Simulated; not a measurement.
nitrogen atom (N), quartet.

Input for the program:
Input:
```yaml
crystal:
  periodic: [false, false, false]
  atoms:
    - {symbol: N, position_ang: [0.00000000, 0.00000000, 0.00000000]}
basis:
  gaussian:
    orbitals: def2-TZVP
hamiltonian:
  xc: pbe0
magnetization: {spin_polarized: true, initial_magnetization: 3}
```

Question: Estimate the total energy that PBE0/def2-TZVP returns for this input.

Answer: -54.543817 Ha

Question: Give the number of basis functions at the level PBE0/def2-TZVP.

Answer: 31
